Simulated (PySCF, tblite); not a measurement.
Isomers of C5H7N3Si, one GFN2-xTB conformer each. Single-point energies are computed at PBE0/pcSseg-1 (PySCF, gas phase, no added dispersion term), electronic only.

Question: Rank them by PBE0/pcSseg-1 energy, lowest first (kcal/mol).
A. `C#Cc1nnc(C)n1[SiH3]`
B. `C#CC1=NN=C([SiH3])N1C`
C. `[CH:1]#[C:2][CH2:3][n:4]1[n:5][cH:6][c:7]([SiH3:8])[n:9]1` with C2–C3–N4–N5 -86°

Answer: A (0.0), B (15.3), C (25.3).

As drawn, the highest has an Si–C bond, which the lowest lacks. GFN2-xTB itself gives, in the same order: 0.0, 22.6, 36.3. Both levels put the same isomer lowest; measured from each level's own lowest isomer, the values differ by up to 11.0 kcal/mol (C#CCn1ncc([SiH3])n1: 36.3 against 25.3).

Which frontier levels, dipoles and rotational constants go with these structures?

| SMILES | HOMO (eV, PBE0/pcSseg-1) | LUMO (eV) | dipole (D) | A, B, C (MHz) |
| --- | --- | --- | --- | --- |
| C#Cc1nnc(C)n1[SiH3] | -7.08 | -0.92 | 5.82 | 2083, 1330, 823.7 |
| C#Cc1nnc([SiH3])n1C | -7.23 | -1.07 | 5.76 | 3384, 915.8, 730.0 |
| C#CCn1ncc([SiH3])n1 | -7.78 | -0.41 | 0.46 | 3479, 726.9, 673.3 |

What happens when harmonic zero-point energies from GFN2-xTB frequencies are added?

```tsv
SMILES	ZPE (kcal/mol)	electronic (kcal/mol)	with ZPE (kcal/mol)
C#Cc1nnc(C)n1[SiH3]	67.5	0.0	0.0
C#Cc1nnc([SiH3])n1C	67.2	15.3	15.0
C#CCn1ncc([SiH3])n1	67.5	25.3	25.4
```

The zero-point energies span 0.3 kcal/mol. The order is unchanged.

As an exercise, what shares would exp(−E/RT) give at 2000 K from these electronic energies alone (no entropy, no degeneracies)?

RT = 3.974 kcal/mol: C#Cc1nnc(C)n1[SiH3] 97.7 %, C#Cc1nnc([SiH3])n1C 2.1 %, C#CCn1ncc([SiH3])n1 0.2 %.

Wall times with 16 atoms in the input, where recorded: PBE0/pcSseg-1 NMR shielding in PySCF (3 runs), 37 s to 2.3 min each. They ran on one thread of Arm Neoverse V1 (where recorded). Each time covers all that its run computed. Some hosts were shared with other jobs.
